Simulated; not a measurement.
Isolated molecules relaxed with PBE0-D4/def2-TZVP; ΔE leaves out vibrations. CBS: MP2 limit from def2 TZ/QZ plus the TZ coupled-cluster correction, frozen cores. This one scheme is used for every species. Functionals use def2-TZVPP. B3LYP here is the variant with VWN-RPA as its local correlation; programs differ in this. HSE06 is defined as in plane-wave codes. Triplets are unrestricted, without spin–orbit coupling. Each species was taken in one conformer, which may not be the lowest.

`[SiH3]CO[SiH3]` → `[CH2]` (triplet) + `[SiH3]O[SiH3]`  (formal loss of a carbene)

```
          level  ΔE (kcal/mol)  difference from CCSD(T)/CBS
      revPBE-D4           65.3                          3.6
        PBE0-D4           63.8                          2.1
       B3LYP-D4           61.6                         -0.1
       BHLYP-D4           56.4                         -5.3
            PBE           66.5                          4.8
          HSE06           62.7                          1.0
        LC-ωPBE           60.6                         -1.1
CCSD/def2-TZVPP           56.3                         -5.4
  HF/def2-QZVPP           23.3                        -38.4
  MP2/CBS(def2)           62.9                          1.2
    CCSD(T)/CBS           61.7                            0
```

Largest T1 diagnostic among the species: 0.011.

The D4 term adds +2.4 kcal/mol with B3LYP and +1.3 kcal/mol with PBE0; it sums over pairs of atoms, weighted by their polarisabilities, and B3LYP, whose exchange is more repulsive, gets the larger term. Leaving LDA and LC-ωPBE aside and taking each functional with its dispersion term where it has one, the values, not all of them listed here, spread over 12.5 kcal/mol, from r2SCAN0-D4 to PBE-D4. LDA lies +17.3 kcal/mol from PBE without D4. From BLYP to BHLYP (50 % exact exchange), in def2-TZVPP and without D4, ΔE moves by −5.3 kcal/mol.

CCSD(T)/CBS has its own doubt, a few kJ/mol and more with outer-core shells, so smaller differences from it don't rank the levels.

Wall-clock times of runs on species here (3 to 12 atoms): revPBE-D4/def2-TZVPP single point (3 runs), 0.46 to 1.7 s each on 2 to 4 threads; BHLYP-D4/def2-TZVPP single point (3 runs), 0.41 to 2.7 s each on 2 to 4 threads; PBE0-D4/def2-TZVPP single point (3 runs), 0.5 to 2.5 s each on 2 to 4 threads; CCSD(T)/def2-QZVPP single point, 5.5 s on 2 threads; MP2/def2-QZVPP single point (2 runs), 7 to 19 s each on 4 threads; PBE0-D4/def2-TZVP vibrational analysis (3 runs), 1.9 s to 1.8 min each on 2 to 4 threads. They ran on AMD EPYC 7R13 or Arm Neoverse V2. The hosts were shared with other jobs. The program was a development build.
